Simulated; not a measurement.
Am91+, configuration [He] 2s2 (the NIST ground configuration).

All-electron calculation, scalar-relativistic Kohn-Sham, PBE, spin-polarised, spherical densities, finite nucleus; Fermi nuclear charge, rms radius 5.9048 fm. Program: a radial shooting solver on a logarithmic mesh with Libxc functionals.

Energy parts (eV):
| part | energy |
|---|---|
| total | -353732.05 |
| kinetic | 479204.53 |
| electron-nucleus | -837896.55 |
| Hartree | 7657.26 |
| exchange-correlation | -2697.29 |

Orbitals (lengths in bohr, moments of r in powers of bohr; <r^-3> diverges for s and p1/2; r(90%) holds 90 % of the orbital's charge):
| orbital | occ. | eigenvalue (eV) | <r^2> | r(90%) | <1/r> | <r^-3> |
|---|---|---|---|---|---|---|
| 1s | 2 | -138396.4 | 0.0002372 | 0.0241 | 130.3 | - |
| 2s | 2 | -35003.29 | 0.003313 | 0.0823 | 31.89 | - |

The highest occupied level is 2s at -35003 eV. The density falls to 0.001 e/bohr^3 at r = 0.22 bohr. Summed over all electrons, <r^2> = 0.007100 bohr^2, which gives a Langevin (diamagnetic) susceptibility term of -0.00562 x 10^-6 cm^3/mol. The electron density at the nucleus is 8.508e+06 e/bohr^3 (large components only). For comparison, the ionisation energy in NIST's Atomic Spectra Database is 35100 eV (theoretical). In exact Kohn-Sham theory the highest level is minus the ionisation energy; the functional's error, spin-orbit coupling or QED terms that a run lacks, the filling of open shells and the uncertainty of a tabulated value can all part the two.

Beside tabulated values, note that scalar-relativistic runs lack spin-orbit coupling.

The run behind this took 0.06 s on one thread (processor not recorded).
